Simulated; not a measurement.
Values are calculated unless marked as measured or tabulated.
Species: Es4+. Configuration: [Hg] 5f9 6p4 7s2 (not the ground configuration). Level of theory: Dirac Kohn-Sham, PW91, spin-unpolarised, spherical densities, finite nucleus; open shells are shared between the two j in proportion to 2j + 1; Fermi nuclear charge, rms radius 5.85 fm (estimated from 0.836 A^(1/3) + 0.57 fm) (a radial shooting solver on a logarithmic mesh with Libxc functionals).

Unscreened Slater integrals over Kohn-Sham orbitals (eV). Large and small components are both included. Empty in this configuration: 6d3/2.

integral,value
"F0(7s1/2,7s1/2)",9.2416
"F0(7s1/2,5f7/2)",11.541
"G3(7s1/2,5f7/2)",0.77287
"F0(7s1/2,5f5/2)",11.570
"G3(7s1/2,5f5/2)",0.74822
"F0(7s1/2,6p3/2)",10.894
"G1(7s1/2,6p3/2)",1.5336
"F0(7s1/2,6d3/2)",10.303
"G2(7s1/2,6d3/2)",3.2640
"F0(5f7/2,5f7/2)",23.714
"F2(5f7/2,5f7/2)",11.952
"F4(5f7/2,5f7/2)",7.8637
"F6(5f7/2,5f7/2)",5.7954
"F0(5f7/2,5f5/2)",23.971
"F2(5f7/2,5f5/2)",12.080
"F4(5f7/2,5f5/2)",7.9491
"G2(5f7/2,5f5/2)",12.060
"G4(5f7/2,5f5/2)",7.9384
"G6(5f7/2,5f5/2)",5.8519
"F0(5f7/2,6p3/2)",18.102
"F2(5f7/2,6p3/2)",7.7867
"G2(5f7/2,6p3/2)",4.5396
"G4(5f7/2,6p3/2)",3.4731
"F0(5f7/2,6d3/2)",14.963
"F2(5f7/2,6d3/2)",5.3017
"G3(5f7/2,6d3/2)",2.1795
"G5(5f7/2,6d3/2)",1.6922
"F0(5f5/2,5f5/2)",24.238
"F2(5f5/2,5f5/2)",12.220
"F4(5f5/2,5f5/2)",8.0453
"F0(5f5/2,6p3/2)",18.198
"F2(5f5/2,6p3/2)",7.7039
"G2(5f5/2,6p3/2)",4.3408
"G4(5f5/2,6p3/2)",3.3447
"F0(5f5/2,6d3/2)",15.016
"F2(5f5/2,6d3/2)",5.2084
"G1(5f5/2,6d3/2)",2.5244
"G3(5f5/2,6d3/2)",2.0686
"F0(6p3/2,6p3/2)",15.793
"F2(6p3/2,6p3/2)",8.7055
"F0(6p3/2,6d3/2)",13.721
"F2(6p3/2,6d3/2)",7.1191
"G1(6p3/2,6d3/2)",8.4584
"G3(6p3/2,6d3/2)",5.3513
"F0(6d3/2,6d3/2)",12.401
"F2(6d3/2,6d3/2)",6.7615

The run behind this took 0.34 s on one thread of Intel Xeon Platinum 8259CL. The host was shared, so the time is rough.
